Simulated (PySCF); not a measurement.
Several species in one continuum solvent.

All values: wB97X-D/pcSseg-2 (PySCF, non-relativistic), each on one gas-phase PBE0-D3(BJ)/def2-TZVP geometry that isn't relaxed in the solvent. The solvent is an IEF-PCM continuum (van der Waals radii × 1.2). The model holds no explicit solvent molecules, cavitation or dispersion.

Question: Order them by E(solvent) − E(gas) in chloroform (ε = 4.711), most negative first (kJ/mol).
A. `C[Si](C)(C)Cl` (trimethylchlorosilane)
B. `N=[N+]=O` (protonated nitrous oxide)
C. 2,6-lutidine, `Cc1cccc(C)n1`
D. `N#[N+]O` (protonated nitrous oxide)
E. `[CH3:1][CH2:2][c:3]1[cH:4][cH:5][n:6][cH:7][cH:8]1` with C1–C2–C3–C4 85°
F. m-toluidine (`Nc1cc(ccc1)C`)

Answer: D (-258.7), B (-255.6), F (-18.4), E (-15.3), C (-12.9), A (-9.2).

```
       SMILES  charge  ΔE (kJ/mol)  polarisation term (kJ/mol)  HOMO shift (eV)  dipole gas (D)  dipole solvent (D)  atoms
      N#[N+]O       1       -258.7                      -261.2            +4.92               –                   –      4
     N=[N+]=O       1       -255.6                      -258.1            +4.89               –                   –      4
 Cc1cccc(N)c1       0        -18.4                       -20.3            -0.03            1.44                1.80     17
   CCc1ccncc1       0        -15.3                       -17.7            -0.10            2.87                3.66     17
 Cc1cccc(C)n1       0        -12.9                       -14.8             0.00            1.60                2.18     17
C[Si](C)(C)Cl       0         -9.2                       -10.3            +0.03            2.36                2.90     14
```

The ions come first: each gains 255.6 kJ/mol or more, the neutral species gain 18.4 at most. The polarisation term is half the interaction of the solute with the induced surface charges. No dipole is given for ions, as it depends on the origin.

Note: wB97X-D ran without an empirical dispersion term, which enters the total energy and its gradient alone.

Time and hardware: 12 timed runs behind this (wB97X-D/pcSseg-2 NMR shielding; inputs of 4 to 17 atoms) needed 3.5 s to 4.3 min of wall time each (median 74 s), on 1 to 2 threads of various AMD EPYC, Arm Neoverse and Intel Xeon processors. The hosts were shared with other jobs, which can slow a run.
